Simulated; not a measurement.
Program: an electronic-structure code.

Input:

```yaml
accuracy: low
crystal:
  lattice:
    - [7.773877, 0.0, 0.0]
    - [0.0, 7.773877, 0.0]
    - [0.0, 0.0, 7.773877]
  atoms:
    - { symbol: C, position: [0.60639857, 1.00437589, 0.92269678] }
    - { symbol: C, position: [0.48610783, 0.9231214, 0.80002319] }
    - { symbol: "N", position: [0.39264295, 0.83317359, 0.72262759] }
    - { symbol: H, position: [0.57977159, 1.1575204, 0.92490907] }
    - { symbol: H, position: [0.60027792, 0.94682451, 1.06182571] }
    - { symbol: H, position: [0.72182138, 0.99880531, 0.83771454] }
    - { symbol: C, position: [0.79194696, 0.41930177, 0.10189311] }
    - { symbol: C, position: [0.92976476, 0.3983242, 0.22126698] }
    - { symbol: "N", position: [1.05279941, 0.37475859, 0.31324034] }
    - { symbol: H, position: [0.72209732, 0.54519038, 0.10479919] }
    - { symbol: H, position: [0.85622594, 0.44437229, -0.02501394] }
    - { symbol: H, position: [0.6992269, 0.31820872, 0.11790079] }
    - { symbol: C, position: [0.34320839, 0.48672959, 0.55996119] }
    - { symbol: C, position: [0.34854145, 0.49614144, 0.75408142] }
    - { symbol: "N", position: [0.38609618, 0.47943749, 0.89672295] }
    - { symbol: H, position: [0.32940442, 0.3538534, 0.53711856] }
    - { symbol: H, position: [0.2634505, 0.57606866, 0.47400923] }
    - { symbol: H, position: [0.47985579, 0.52784452, 0.53984718] }
    - { symbol: C, position: [0.1934614, 0.81519564, 0.06282538] }
    - { symbol: C, position: [0.19662568, 0.96195739, 0.17955778] }
    - { symbol: "N", position: [0.17805296, 1.05464528, 0.29371482] }
    - { symbol: H, position: [0.10071759, 0.71637959, 0.10849428] }
    - { symbol: H, position: [0.20563331, 0.84014958, -0.06894343] }
    - { symbol: H, position: [0.31592438, 0.74882432, 0.0969857] }
    - { symbol: C, position: [0.84909006, 0.80188101, 0.40399585] }
    - { symbol: C, position: [0.88893799, 0.73129476, 0.58054881] }
    - { symbol: "N", position: [0.89859494, 0.64200714, 0.6978228] }
    - { symbol: H, position: [0.90924533, 0.92199984, 0.38996581] }
    - { symbol: H, position: [0.91509525, 0.69495485, 0.33712709] }
    - { symbol: H, position: [0.71134135, 0.8142434, 0.36853001] }
    - { symbol: C, position: [1.04516817, 0.16995272, 0.6485568] }
    - { symbol: C, position: [0.87163275, 0.22494454, 0.66077167] }
    - { symbol: "N", position: [0.72226797, 0.2071561, 0.63789269] }
    - { symbol: H, position: [1.13144804, 0.21387021, 0.75147696] }
    - { symbol: H, position: [1.0522564, 0.03676519, 0.66808107] }
    - { symbol: H, position: [1.10402516, 0.17722047, 0.52837062] }
basis:
  ecutwfc: 420.0
kpoints:
  mp_grid: { grid: [1, 1, 1] }
hamiltonian:
  xc: pbe
scf:
  occupations: { method: fermi_dirac, width: 0.02 }
  lower_state_search: "off"
  max_iter: 3
md:
  timestep: 0.5
  n_steps: 25
  ensemble: nvt_langevin
  temperature: 700.0
  initial_velocities: maxwell_boltzmann
  seed: 261853
  friction: 0.01
```

Command:

```bash
$ dft run input.yaml --threads 1 --pin off --max-ram 3072MiB --backend cpu --events-out ev --progress --plain --runs-dir out
```

Q: Does this input run?

A: The run did not converge.

```
[...]
Error: did not converge after 3 iterations: dr2 = 1.57e-2 (threshold 3.60e-8), under the density mixer `msr1`, which `scf.mixing.algorithm: auto` chose by the deck's other keys (type `scf.mixing.algorithm: msr1` to keep it); raise `scf.max_iter`, which need not help a stalled SCF, or adjust the mixing (`scf.mixing`) or, under a smearing, its width (`scf.occupations.width`, in either direction: another width is another result); this run sums exchange and correlation on more points than the dense …
```

The run behind this (36 atoms in its input, 3 SCF iterations) lasted 1.6 s of wall time on one thread of Intel Xeon 6975P-C (Granite Rapids), with a peak memory of 0.47 GiB. The host was shared, so the time is rough. The program was a development build.
